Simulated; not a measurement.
`C#C[Si](C)(C)Cl` + `N=CO` → `COC=N` + `C#C[SiH](C)Cl`  (substitution at a C–Si bond)

Program: an electronic-structure code. Geometries: PBE0-D4/def2-TZVP. ΔE: electronic, gas phase. CCSD(T)/CBS is the MP2 limit (def2-TZVPP, def2-QZVPP) plus CCSD(T) − MP2 in def2-TZVPP, frozen cores. This one scheme is used for every species. Functionals use def2-TZVPP. B3LYP here is the variant with VWN-RPA as its local correlation; programs differ in this. Each species was taken in one conformer, which may not be the lowest.

```tsv
level	ΔE (kJ/mol)	difference from CCSD(T)/CBS
PBE-D4	96.0	-0.5
r2SCAN-D4	97.2	0.7
B3LYP-D4	91.9	-4.6
ωB97X-V	91.5	-5.0
B2PLYP	91.1	-5.4
r2SCAN	96.1	-0.4
PBE0	95.1	-1.4
MP2/def2-TZVPP	100.3	3.8
CCSD(T)/def2-TZVPP	94.0	-2.5
MP2/CBS(def2)	102.8	6.3
CCSD(T)/CBS	96.5	0
```

Largest T1 diagnostic among the species: 0.014.

The D4 term adds +4.8 kJ/mol with B3LYP and +2.9 kJ/mol with PBE0; it sums over pairs of atoms, weighted by their polarisabilities, and B3LYP, whose exchange is more repulsive, gets the larger term. In def2-TZVPP, CCSD(T) changes the Hartree–Fock value by +12.3 kJ/mol (the triples alone add +0.7 kJ/mol) and MP2 changes it by +18.6 kJ/mol.

CCSD(T)/CBS has its own doubt, a few kJ/mol and more with outer-core shells, so smaller differences from it don't rank the levels.

Wall times of runs on species here (6 to 13 atoms): PBE-D4/def2-TZVPP single point (4 runs), 0.9 to 2.6 s each on 2 to 4 threads, plus one NVIDIA H100 GPU for one of the runs; CCSD(T)/def2-QZVPP single point, 9.2 min on 2 threads. They ran on various AMD EPYC and Arm Neoverse processors (where recorded). Some hosts and some GPUs were shared, and the program was a development build.
